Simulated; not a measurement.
Program: an electronic-structure code.

input.yaml

```yaml
crystal:
  periodic: [false, false, false]
  atoms:
    - { symbol: B, position_ang: [-0.006807, 0.523167, -0.076326] }
    - { symbol: F, position_ang: [-0.009374, 0.831322, 1.216104] }
    - { symbol: Cl, position_ang: [1.527763, 0.351766, -0.918573] }
    - { symbol: Cl, position_ang: [-1.538993, 0.298285, -0.911239] }
    - { symbol: H, position_ang: [0.075438, -2.447102, 0.80541] }
    - { symbol: H, position_ang: [0.063372, -2.083337, 1.478825] }
basis:
  gaussian: { orbitals: def2-SVP }
hamiltonian:
  xc: revpbe
  dispersion: d4
neb:
  order_check: false
  images: 5
  f_tol: 0.05
  max_iterations: 8
  final_atoms:
    - { symbol: B, position: [0.01709392, -0.48767565, -0.51483497] }
    - { symbol: F, position: [0.0163944, -0.01498499, 2.0264511] }
    - { symbol: Cl, position: [1.52550859, 0.30600471, -0.93154047] }
    - { symbol: Cl, position: [-1.52776215, 0.23913512, -0.91992546] }
    - { symbol: H, position: [0.04350834, -1.6179863, -0.0755202] }
    - { symbol: H, position: [0.0366559, -0.9503919, 2.00957101] }
  initial_path: idpp
```

Command:

```bash
$ dft run input.yaml --threads 1 --pin off --max-ram 2048MiB --backend cpu --events-out ev --progress --plain --runs-dir out
```

Task: What does the program answer?

Result: The program refused the input.

```
Error: 6 input errors — fix all and re-run
  1. invalid value for `neb.final_atoms`: atom 0 takes position alone, and under basis.gaussian position_ang alone
  2. invalid value for `neb.final_atoms`: atom 1 takes position alone, and under basis.gaussian position_ang alone
  3. invalid value for `neb.final_atoms`: atom 2 takes position alone, and under basis.gaussian position_ang alone
  4. invalid value for `neb.final_atoms`: atom 3 takes position alone, and under basis.gaussian position_ang alone
  5. invalid value for `neb.final_atoms`: atom 4 takes position alone, and under basis.gaussian position_ang alone
  6. invalid value for `neb.final_atoms`: atom 5 takes position alone, and under basis.gaussian position_ang alone
```

The revPBE-D4/def2-SVP path search behind this (6 atoms in its input) lasted 0.02 s of wall time on one thread of Arm Neoverse V2. The host was shared, and the program was a development build.
